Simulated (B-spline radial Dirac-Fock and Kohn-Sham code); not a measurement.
## Satellites and hypersatellites of the K lines of Np⁵⁺

System: the Np⁵⁺ ion, [Rn] 5f1 7p1 (not the ground configuration).

Input file task.json (cfg lists n, l and occupation; rrms is the nuclear radius in fm):

```json
{"items": [{
  "Z": 93,
  "q": 5,
  "cfg": [[1, 0, 2], [2, 0, 2], [2, 1, 6], [3, 0, 2], [3, 1, 6], [3, 2, 10], [4, 0, 2], [4, 1, 6], [4, 2, 10], [4, 3, 14], [5, 0, 2], [5, 1, 6], [5, 2, 10], [5, 3, 1], [6, 0, 2], [6, 1, 6], [7, 1, 1]],
  "A": 237,
  "rrms": 5.7436,
  "do": ["binding", "quiet", "double"]
}]}
```

Launch: `python xray_run.py task.json out`

Model: Dirac-Fock (average of configuration) total-energy differences with a finite nucleus, the Breit interaction including its frequency dependence, and self-energy and vacuum-polarisation corrections. Program: a radial B-spline solver. Each two-hole energy is an average over J within one jj subconfiguration, not an observable level; in light atoms, where LS coupling holds, the j-resolved values are not observed lines, and for a K spectator the Kα1 hypersatellite is nearly forbidden. No correlation.

Lines without a spectator: Kα2 (K-L2) 97062.2 eV, Kα1 (K-L3) 101052.9 eV, Kβ3 (K-M2) 113289.0 eV, Kβ1 (K-M3) 114219.1 eV. Shifts in eV with one spectator hole (a dash: not computed, or left out as unreliable):

```
spectator hole      Kα2      Kα1      Kβ3      Kβ1
        K (1s)  +1429.0  +1612.6  +1873.3  +1917.6
    L2 (2p1/2)   +202.9   +296.1        –   +507.7
    L3 (2p3/2)   +112.5   +138.7   +311.7        –
    M2 (3p1/2)        –    +51.0    +86.0   +103.3
    M3 (3p3/2)   +19.05        –    +59.0    +62.5
    M4 (3d3/2)    +5.27    +2.91        –        –
    M5 (3d5/2)    -1.17    +4.63        –        –
```
